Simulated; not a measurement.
Values are calculated unless marked as measured or tabulated.
Ionisation of the radon ion Rn+, [Hg] 6p5, to [Hg] 6p4 as the strength of local exchange is varied. Level of theory: Dirac Kohn-Sham, Slater X-alpha exchange (alpha = 2/3 is LDA exchange), no correlation, spin-unpolarised, spherical densities, finite nucleus; open shells fill j = l - 1/2 first; Fermi nuclear charge, rms radius 5.6915 fm (a radial shooting solver on a logarithmic mesh with Libxc functionals).

alpha	E(Rn+) (hartree)	exchange (hartree)	IE (eV)	-e of the level emptied (eV)	<r> of it (bohr)
0.667	-23590.4772	-402.6713	17.998	13.699 (6p3/2)	2.466
0.834	-23691.5129	-505.6569	20.001	15.582 (6p3/2)	2.382
0.841	-23695.7574	-509.9926	20.087	15.664 (6p3/2)	2.379
0.86	-23707.2820	-521.7686	20.322	15.885 (6p3/2)	2.370
0.979	-23779.5903	-595.7781	21.821	17.306 (6p3/2)	2.316
0.986	-23783.8506	-600.1452	21.910	17.391 (6p3/2)	2.313
0.988	-23785.0680	-601.3933	21.936	17.415 (6p3/2)	2.312

NIST Atomic Spectra Database: 19.0 +/- 0.06 eV (theoretical). The Delta-SCF value meets it near alpha = 0.75. Spin polarisation and multiplet splitting are left out, so open shells lie too high by an amount that depends on their filling.

Beside tabulated values, note that spin-unpolarised runs miss the spin-polarisation part of the exchange energy of open shells.

Time and hardware: 14 timed runs behind this took 0.12 to 0.13 s of wall time each (median 0.12 s), on one thread (processor not recorded).
